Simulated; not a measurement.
Gas-phase electronic energies from the program, PBE0-D4/def2-TZVP geometries. CCSD(T)/CBS is the MP2 limit (def2-TZVPP, def2-QZVPP) plus CCSD(T) − MP2 in def2-TZVPP, frozen cores. This one scheme is used for every species. Functionals use def2-TZVPP. Each species was taken in one conformer, which may not be the lowest.

Consider the ligand exchange at the Al–Cl bond: `C[CH2][Al]([OH])[Cl]` + NH₃ → `C[CH2][Al]([NH2])[OH]` + HCl.

| level | ΔE (kcal/mol) |
| --- | --- |
| PBE0-D4 | 20.7 |
| PBE-QIDH | 20.9 |
| PBE | 20.2 |
| revPBE | 20.7 |
| HF/def2-SVP | 22.7 |
| HF/def2-QZVPP | 21.4 |
| MP2/def2-QZVPP | 20.2 |
| CCSD/CBS(def2) | 19.9 |

(1) What does CCSD(T)/CBS give? (Best estimate.)

Largest T1 diagnostic among the species: 0.010.

Results:

(1) The program gave: +19.9 kcal/mol. The listed levels differ from it by 0.8, 1.0, 0.3, 0.8, 2.8, 1.5, 0.3, 0.0 kcal/mol.

In def2-TZVPP, CCSD(T) changes the Hartree–Fock value by −2.3 kcal/mol (the triples alone add −0.0 kcal/mol) and MP2 changes it by −1.7 kcal/mol. From BLYP to BHLYP (50 % exact exchange), in def2-TZVPP and without D4, ΔE moves by +1.0 kcal/mol.

CCSD(T)/CBS has its own doubt, a few kJ/mol and more with outer-core shells, so smaller differences from it don't rank the levels.

Wall-clock times of runs on species here (2 to 13 atoms): PBE0-D4/def2-TZVPP single point (4 runs), 0.2 to 3 s each; PBE0-D4/def2-TZVP vibrational analysis (4 runs), 1.5 s to 2.5 min each. They ran on 2 to 4 threads of AMD EPYC 7R13 or Arm Neoverse V2 (where recorded). Some hosts were shared, so the times are rough. The program was a development build.
